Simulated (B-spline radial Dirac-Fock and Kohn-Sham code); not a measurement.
Dipole and non-dipole photoemission parameters of At³⁺ 3s

System: the At³⁺ ion, configuration [Xe] 4f14 5d10 6s2 6p2; threshold 4318.4 eV (orbital energy of the model). Calculated with a radial finite-basis atomic code, using Dirac-Hartree-Slater photoionisation with a Latter tail; cross sections with all multipoles, angular parameters from the dipole term and its interference with E2.

The run's input, task.json:

```json
{"items": [{
  "Z": 85,
  "q": 3,
  "cfg": [[1, 0, 2], [2, 0, 2], [2, 1, 6], [3, 0, 2], [3, 1, 6], [3, 2, 10], [4, 0, 2], [4, 1, 6], [4, 2, 10], [4, 3, 14], [5, 0, 2], [5, 1, 6], [5, 2, 10], [6, 0, 2], [6, 1, 2]],
  "A": 210,
  "rrms": 5.5391,
  "do": "xps",
  "hv": [66.2, 71.4, 71.5, 100, 124.0, 128.0, 150, 156.0, 167.0, 169.0, 170.0, 229.0, 300, 355.0, 389.0, 400, 640.0, 745.0, 777.0, 1550.0, 2000, 2130.0, 3960.0, 5300.0, 5414.7, 8047.8, 9290.0, 11600.0, 12000, 12900.0]
}]}
```

Run with: `python xray2_run.py task.json out`

For linearly polarised light dσ/dΩ = σ/(4π) [1 + β P₂(cos θ) + (δ + γ cos²θ) sin θ cos φ], with θ from the polarisation vector and φ the angle between the beam and the projection of the electron momentum on the plane normal to the polarisation.

```tsv
hν (eV)	σ (kb)	β	γ
5300	12.8	1.843	1.077
5414.7	12.4	1.845	1.020
8047.8	6.77	1.881	0.268
9290	5.32	1.889	0.087
11600	3.62	1.899	-0.106
12000	?	?	?
12900	2.98	1.902	-0.161
```

**Question.** Give the values at 12000 eV.

**Answer.** σ = 3.40 kb, β = 1.900, γ = -0.126. For an s subshell δ is negligible.
